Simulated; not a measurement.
Reactions of BH7O2Si2, SMILES `BO[SiH](O)[SiH3]`.

Gas-phase electronic energies from the program, PBE0-D4/def2-TZVP geometries. CCSD(T)/CBS is the MP2 limit (def2-TZVPP, def2-QZVPP) plus CCSD(T) − MP2 in def2-TZVPP, frozen cores. This one scheme is used for every species. Elements past krypton have def2 core potentials. For Ga, Sn outer-core shells are correlated without core-valence functions, which leaves a few kJ/mol of doubt a bond. Scalar relativity is left out up to krypton. One conformer a species, not always the lowest.

(1) Order these by ΔE at CCSD(T)/CBS, lowest first. (An estimate is asked.)
A. `BO[SiH](O)[SiH3]` + `CCN` → `BNCC` + `O[SiH](O)[SiH3]`
B. `BO[SiH](O)[SiH3]` + `OB[SiH3]` → `B[SiH2]BO` + `O[SiH](O)[SiH3]`
C. `BO[SiH](O)[SiH3]` + `[SiH3][GaH][SH]` → `B[S][GaH][SiH3]` + `O[SiH](O)[SiH3]`
D. `BO[SiH](O)[SiH3]` + `[NH2][Zn][NH2]` → `BO[SiH](N)[SiH3]` + `[NH2][Zn][OH]`
E. `BO[SiH](O)[SiH3]` + `N[SiH3]` → `O[SiH]([SiH3])N[SiH3]` + `BO`
F. `BO[SiH](O)[SiH3]` + `C=CCN[SiH3]` → `BN([SiH3])CC=C` + `O[SiH](O)[SiH3]`
G. `BO[SiH](O)[SiH3]` + `[F][Sn]([Cl])([Cl])[Cl]` → `BO[SiH](O)F` + `[SiH3][Sn]([Cl])([Cl])[Cl]`
H. `BO[SiH](O)[SiH3]` + `B1CCN1` → `BC1BNC1` + `O[SiH](O)[SiH3]`

Largest T1 diagnostic: 0.017, for `[NH2][Zn][OH]`.

## Answers

(1) G (-174.3 kJ/mol), A (-20.2 kJ/mol), F (-10.2 kJ/mol), D (+16.3 kJ/mol), E (+26.5 kJ/mol), C (+53.7 kJ/mol), H (+105.2 kJ/mol), B (+153.9 kJ/mol).

Wall-clock times of runs on species here: PBE0-D4/def2-TZVP vibrational analysis (18 runs), 13 s to 4.2 min each. They ran on 2 to 4 threads of various AMD EPYC, Arm Neoverse and Intel Xeon processors (where recorded), plus one NVIDIA H100 GPU for 2 of the runs. Some shared hosts and GPUs; development build.
